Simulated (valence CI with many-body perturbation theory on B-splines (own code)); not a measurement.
## Forbidden lines of Bk XXIV

Method: configuration interaction combined with many-body perturbation theory (CI+MBPT): six valence electrons over a frozen Dirac-Fock core [Xe] 4f14, a basis of 7 s, 7 p, 8 d, 6 f, 4 g, 1 h functions for each j, with the one-electron correlation potential Σ1 (screened to all orders), the two-electron term Σ2, the three-electron term Σ3, Breit, model QED; selected single and double excitations, second order for the rest, scaled by the run's own slope (own B-spline code, finite nucleus).

No measured levels were compared; by estimate terms of the open shell hold to 2 to 4 % of their energy, and close levels can change places. Not all symmetries were solved, so the list stops early. Among the levels kept, up to 560 cm⁻¹ of a level comes from second order outside the variational space, and about a tenth of that is noise between levels of different J, which matters for small intervals. Only levels of the ground parity were solved; by the run's estimate the other parity begins above the list, which can be wrong where configurations are misplaced.

Lines 1 to 7 of 7 in falling wavelength, among levels below 15.041 eV, chosen from the decays that carry over 1 % of a level's rate. Wavelengths and rates use the calculated energies, so an error of 2000 cm⁻¹ moves a line at 736.4 nm by 15 % and its rate by three times that or more. Electric multipoles are in the length gauge, E1 and E2 with the static RPA response of the core. S is in atomic units (e²a₀⁴ for E2 and M2, e²a₀⁶ for E3), for M1 in squared Bohr magnetons. Weak lines are less certain than strong ones. Lines between different terms over intervals too small for the method are left out, as are lines whose strength nearly cancels.

Levels are named by their leading jj configuration (3d3/2^4 stands for four electrons in 3d with j = 3/2), which in mixed levels can hold well under half, so a name can repeat and another be missing.

| λ vac (nm) | Upper | Lower | Type | A (s⁻¹) | S (a.u.) |
| --- | --- | --- | --- | --- | --- |
| 736.4 | (5d3/2^4 5d5/2^2) J=2 | (5d3/2^4 5d5/2^2) J=4 | E2 | 2.40e-03 | 2.32e-01 |
| 303.7 | (5d3/2^4 5d5/2^2) J=0 | (5d3/2^4 5d5/2^2) J=2 | E2 | 7.34e-01 | 1.69e-01 |
| 157.7 | (5d3/2^3 5d5/2^3) J=1 | (5d3/2^4 5d5/2^2) J=0 | M1 | 2.77e+03 | 1.21e+00 |
| 114.6 | (5d3/2^3 5d5/2^3) J=3 | (5d3/2^4 5d5/2^2) J=2 | M1 | 6.69e+03 | 2.62e+00 |
| 103.8 | (5d3/2^3 5d5/2^3) J=1 | (5d3/2^4 5d5/2^2) J=2 | M1 | 2.75e+04 | 3.42e+00 |
| 99.19 | (5d3/2^3 5d5/2^3) J=3 | (5d3/2^4 5d5/2^2) J=4 | M1 | 2.04e+04 | 5.17e+00 |
| 95.11 | (5d3/2^3 5d5/2^3) J=4 | (5d3/2^4 5d5/2^2) J=4 | M1 | 2.57e+04 | 7.38e+00 |

The calculation behind this took 37 min of wall time on one thread of Intel Xeon at 2.3 GHz. The host was shared, so the time is rough.
